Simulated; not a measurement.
The gradient vanishes at this geometry of B2Cl4 (point group C2v).

```xyz
6

B     -0.1409    -0.1835    -0.7809
B     -0.1409    -0.1835     0.7809
Cl    -0.4495    -0.5854    -2.4155
Cl    -0.4495    -0.5854     2.4155
Cl     1.7919    -0.1534     0.0000
Cl    -0.6112     1.6915     0.0000
```
Charge 0, spin multiplicity 1.

**Question.** A frequency calculation with B3LYP (VWN5)-D3(BJ)/def2-TZVP, restricted follows. What does it show?

**Answer.** Saddle of order 2, 406i, 136i cm⁻¹. Harmonic wavenumbers (cm⁻¹): 406i, 136i, 115, 164, 212, 233 (the lowest ones). The lowest imaginary mode moves mainly B1, B2. Stepping along it and relaxing lowers the energy by 42.9 kcal/mol: the atoms rearrange to a network that is three-dimensional, 5 bonds (2 B with 3 neighbours, 4 Cl with 1 neighbour), SMILES ClB(Cl)B(Cl)Cl, and the point group is then D2d (minimum). The finite-difference Hessian keeps the D3 coordination weights fixed.
